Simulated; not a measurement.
Values are calculated unless marked as measured or tabulated.
All-electron atom: Rg in [Rn] 5f14 6d10 7d1 (a chosen configuration; the ground configuration is not known). Code: a radial shooting solver on a logarithmic mesh with Libxc functionals. Model: scalar-relativistic Kohn-Sham, PBE, spin-unpolarised, spherical densities, finite nucleus; Fermi nuclear charge, rms radius 6.05 fm (estimated from 0.836 A^(1/3) + 0.57 fm).

Local quantities along the radius. ELF = 1/(1 + alpha^2) is the electron localisation function; alpha = (tau - tau_W)/tau_unif compares the Pauli kinetic energy density with that of the uniform gas. tau is taken from the large components.

```
   r/bohr * ELF (the largest magnitude, 1, reaches the edge; | marks zero)
 0.000919 |                                                      *
 0.001096 |                                                      *
 0.001317 |                                                      *
 0.001571 |                                                      *
 0.001873 |                                                      *
 0.002251 |                                                      *
 0.002685 |                                                      *
 0.003201 |                                                      *
 0.003817 |                                                     *
 0.004588 |                                                     *
 0.005471 |                                                    *
 0.006524 |                                                *
 0.007842 |                                          *
 0.009352 |                                *
  0.01115 |                      *
   0.0133 |                  *
  0.01598 |                   *
  0.01906 |                          *
  0.02273 |                                  *
  0.02732 |                                        *
  0.03257 |                                        *
  0.03884 |                                   *
  0.04632 |                         *
  0.05568 |                  *
  0.06639 |                      *
  0.07917 |                                *
  0.09516 |                                     *
   0.1135 |                                 *
   0.1353 |                     *
   0.1613 |                   *
   0.1939 |                              *
   0.2313 |                                      *
   0.2758 |                                  *
   0.3315 |                   *
   0.3953 |                *
   0.4713 |                              *
    0.562 |                                   *
   0.6756 |                              *
   0.8056 |                        *
   0.9606 |                        *
    1.155 |                             *
    1.377 |                               *
    1.642 |                            *
    1.958 |                      *
    2.353 |               *
    2.806 |        *
    3.346 |   *
    4.022 |*
    4.796 *
    5.719 *
    6.819 |*
    8.197 |*
    9.775 | *
    11.66 | *
    14.01 |*
    16.71 *
    19.92 *
    23.75 *
    28.55 *
```

On this mesh the ELF has minima near r = 0.013, 0.056, 0.16, 0.40, 0.81 bohr, which separate the shells, and maxima near 0.033 (0.75), 0.095 (0.70), 0.23 (0.70), 0.56 (0.65), 1.4 (0.57).

Time and hardware: the calculation behind this needed 0.2 s of wall time on one thread of Arm Neoverse V2. The host was shared, so the time is rough.
